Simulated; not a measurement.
Isolated molecules relaxed with PBE0-D4/def2-TZVP; ΔE leaves out vibrations. CBS: MP2 limit from def2 TZ/QZ plus the TZ coupled-cluster correction, frozen cores. This one scheme is used for every species. DFT in def2-TZVPP. B3LYP here is the variant with VWN-RPA as its local correlation; programs differ in this. For Se outer-core shells are correlated without core-valence functions, which leaves a few kJ/mol of doubt a bond. Scalar relativity is left out up to krypton. One conformer a species, not always the lowest. Close contacts that the SMILES don't draw, and that count in the energies: Se···Al 2.75 Å in `[AlH2][BH]C[SeH]`.

`[AlH2][BH]C[SeH]` + NH₃ → `NC[SeH]` + `[BH2][AlH2]`  (substitution at a C–B bond)

```json
{"level": "PBE-D4", "ΔE (kJ/mol)": "117.6", "difference from CCSD(T)/CBS": "4.7"}
{"level": "PBE0-D4", "ΔE (kJ/mol)": "116.0", "difference from CCSD(T)/CBS": "3.1"}
{"level": "B3LYP-D4", "ΔE (kJ/mol)": "103.5", "difference from CCSD(T)/CBS": "-9.4"}
{"level": "ωB97M-V", "ΔE (kJ/mol)": "110.8", "difference from CCSD(T)/CBS": "-2.1"}
{"level": "PBE", "ΔE (kJ/mol)": "112.3", "difference from CCSD(T)/CBS": "-0.6"}
{"level": "r2SCAN", "ΔE (kJ/mol)": "115.6", "difference from CCSD(T)/CBS": "2.7"}
{"level": "PBE0", "ΔE (kJ/mol)": "111.3", "difference from CCSD(T)/CBS": "-1.6"}
{"level": "B3LYP", "ΔE (kJ/mol)": "94.7", "difference from CCSD(T)/CBS": "-18.2"}
{"level": "HF/def2-TZVPP", "ΔE (kJ/mol)": "77.1", "difference from CCSD(T)/CBS": "-35.8"}
{"level": "MP2/def2-TZVPP", "ΔE (kJ/mol)": "114.7", "difference from CCSD(T)/CBS": "1.8"}
{"level": "CCSD(T)/def2-TZVPP", "ΔE (kJ/mol)": "109.8", "difference from CCSD(T)/CBS": "-3.1"}
{"level": "HF/def2-QZVPP", "ΔE (kJ/mol)": "76.3", "difference from CCSD(T)/CBS": "-36.6"}
{"level": "SCS-MP2/def2-QZVPP", "ΔE (kJ/mol)": "106.2", "difference from CCSD(T)/CBS": "-6.7"}
{"level": "HF/CBS(def2)", "ΔE (kJ/mol)": "76.2", "difference from CCSD(T)/CBS": "-36.7"}
{"level": "MP2/CBS(def2)", "ΔE (kJ/mol)": "117.9", "difference from CCSD(T)/CBS": "5.0"}
{"level": "CCSD/CBS(def2)", "ΔE (kJ/mol)": "107.6", "difference from CCSD(T)/CBS": "-5.3"}
{"level": "CCSD(T)/CBS", "ΔE (kJ/mol)": "112.9", "difference from CCSD(T)/CBS": "0"}
```

Largest T1 diagnostic among the species: 0.011.

The D4 term adds +8.7 kJ/mol with B3LYP and +4.7 kJ/mol with PBE0; it sums over pairs of atoms, weighted by their polarisabilities, and B3LYP, whose exchange is more repulsive, gets the larger term. In def2-TZVPP, CCSD(T) changes the Hartree–Fock value by +32.7 kJ/mol (the triples alone add +5.3 kJ/mol) and MP2 changes it by +37.6 kJ/mol.

CCSD(T)/CBS has its own doubt, a few kJ/mol and more with outer-core shells, so smaller differences from it don't rank the levels.

Wall times of runs on species here (4 to 10 atoms): PBE-D4/def2-TZVPP single point (4 runs), 0.7 to 2.9 s each on 2 to 4 threads; B97M-V/def2-TZVPP single point (3 runs), 1.2 to 11 s each on 2 threads; wB97M-V/def2-TZVPP single point (4 runs), 1.9 to 13 s each on 2 to 4 threads; PBE0-D4/def2-TZVP vibrational analysis (3 runs), 7.5 s to 1.9 min each on 2 threads; PBE0-D4/def2-TZVP relaxation (4 runs), 2.4 to 42 s each on 2 to 4 threads; CCSD(T)/def2-QZVPP single point (2 runs), 10 s to 3.7 min each on 2 threads. They ran on various AMD EPYC, Arm Neoverse and Intel Xeon processors. The hosts were shared with other jobs. The program was a development build.
